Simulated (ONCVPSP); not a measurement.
Pseudopotential generation for hydrogen (H): ONCV, PBE, scalar-relativistic.

Input for ONCVPSP 4.0.1:

```
# ATOM AND REFERENCE CONFIGURATION
# atsym  z   nc   nv     iexc    psfile
  H 1.00    0    1        4      upf
#
#   n    l    f
    1    0    0.50
#
# PSEUDOPOTENTIAL AND OPTIMIZATION
# lmax
    1
#
#   l,   rc,      ep,       ncon, nbas, qcut
    0    1.05    0.00    3    6    7.10
    1    1.15    0.05    4    8    6.00
#
# LOCAL POTENTIAL
# lloc, lpopt,  rc(5),   dvloc0
    0    5    1.05    0.00
#
# VANDERBILT-KLEINMAN-BYLANDER PROJECTORs
# l, nproj, debl
    0    0    1.90
    1    3    3.70
#
# MODEL CORE CHARGE
# icmod, fcfact, rcfact
    0    0.00    0.00
#
# LOG DERIVATIVE ANALYSIS
# epsh1, epsh2, depsh
   -2.00    5.00    0.02
#
# OUTPUT GRID
# rlmax, drl
    6.00    0.01
#
# TEST CONFIGURATIONS
# ncnf
    1
# nvcnf
#   n    l    f
    1
    1    0    1.00
#
```

Command:

```bash
oncvpsp.x < H.dat > H.out
```

Output (shortened: citation, most of the input echo, consistency checks and plot data are left out):

```
ONCVPSP  (Optimized Norm-Conservinng Vanderbilt PSeudopotential)
scalar-relativistic version 4.0.1

#   n    l    f        energy (Ha)
    1    0    0.50    -4.6601318E-01

Reference configufation results
  iterations    13
  all-electron total energy (Ha)   -2.83946893D-01

Begin loop to  construct optimized pseudo wave functions
and semi-local pseudopoentials for all angular momenta

Calculating optimized projector #   1

 for l=   0

    Fraction of norm inside rc  0.384865
    Optimizing pswf for qcut=   7.09 a_B^-1,  ecut=  25.12 Ha
    Residual kinetic energy error=  6.00D-05 Ha

    Energy error per electron        Cutoff
         Ha          eV             Ha
         0.01000     0.27211        9.17
         0.00100     0.02721       16.71
         0.00010     0.00272       23.51
         0.00001     0.00027       73.84

   Wellstate for l =  1  n =  2
     eigenvalue =   0.0500
     asymptotic potential =   0.5500
     half-point radius =  5.5123

   Wellstate for l =  1  n =  4
     eigenvalue =   3.7500
     asymptotic potential =   4.2500
     half-point radius =  2.8145

   Wellstate for l =  1  n =  5
     eigenvalue =   7.4500
     asymptotic potential =   7.9500
     half-point radius =  2.5743

Calculating optimized projector #   1

 for l=   1

    Fraction of norm inside rc  0.024443
    Optimizing pswf for qcut=   6.01 a_B^-1,  ecut=  18.04 Ha
    Residual kinetic energy error=  4.53D-06 Ha

    Energy error per electron        Cutoff
         Ha          eV             Ha
         0.01000     0.27211        1.48
         0.00100     0.02721        3.96
         0.00010     0.00272        8.82
         0.00001     0.00027       15.54

Calculating optimized projector #   2

 for l=   1

    Fraction of norm inside rc  0.110177
    Optimizing pswf for qcut=   6.01 a_B^-1,  ecut=  18.04 Ha
    Residual kinetic energy error=  4.03D-04 Ha

    Energy error per electron        Cutoff
         Ha          eV             Ha
         0.01000     0.27211        8.37
         0.00100     0.02721       13.57
         0.00010     0.00272       22.08
         0.00001     0.00027       47.41

Calculating optimized projector #   3

 for l=   1

    Fraction of norm inside rc  0.066520
    Optimizing pswf for qcut=   6.01 a_B^-1,  ecut=  18.04 Ha
    Residual kinetic energy error=  6.69D-04 Ha

    Energy error per electron        Cutoff
         Ha          eV             Ha
         0.01000     0.27211       13.53
         0.00100     0.02721       17.04
         0.00010     0.00272       30.82
         0.00001     0.00027       60.01

Construct Vanderbilt / Kleinmman-Bylander projectors

B matrix Hermiticity error, ll=   1
   1   2   -2.6692E-05
   1   3    4.6211E-05
   2   3    9.6232E-05

  Orthonormal projector coefficients -4.5788E+00  5.8865E-01 -4.4858E-01

Pseudoatom total energy   -0.283778

Diagnostic tests using Vanderbilt-Kleinman-Bylander pseudopotentials
  1 or more projectors used as specified by nproj input data

   l    rcore       rmatch      e in        delta e   norm test  slope test

   0   1.0519859   1.0839265  -0.4660132  -0.0000101   0.9999927   0.9999115

   1   1.1507464   1.1856856   0.0500000  -0.0000020   1.0000453   1.0000453
   1   1.1507464   1.1856856   3.7500000   0.0000211   1.0001187   1.0001187
   1   1.1507464   1.1856856   7.4500000  -0.0000092   1.0002348   1.0002348

 Testing for bound ghosts
   n   l    E NL Schr. Eq   E Basis Diag.   E Cutoff

   2   1       -0.060160        0.353811    295.93

 Testing for highly-localized positive-energy ghosts
       l    <radius>/rc     E Basis Diag.   E Cutoff

Test configuration 0

   n   l     f        eae           eps        diff
   1   0  0.5000   -0.46601318   -0.46602325   -1.01D-05

    Total energies and differences
      AE_ref= -2.83946893D-01  AE_tst= -2.83946893D-01  dif=  0.00D+00
      PS_ref= -2.83777873D-01  PS_tst= -2.83777873D-01  dif= -2.00D-15
      PSP excitation error=  2.00D-15

Test configuration 1

   n   l     f        eae           eps        diff
   1   0  1.0000   -0.23860194   -0.23866824   -6.63D-05

    Total energies and differences
      AE_ref= -2.83946893D-01  AE_tst= -4.58934602D-01  dif= -1.75D-01
      PS_ref= -2.83777873D-01  PS_tst= -4.58801857D-01  dif= -1.75D-01
      PSP excitation error=  3.63D-05
```

The run took about 1.3 s on one core of a shared server CPU.
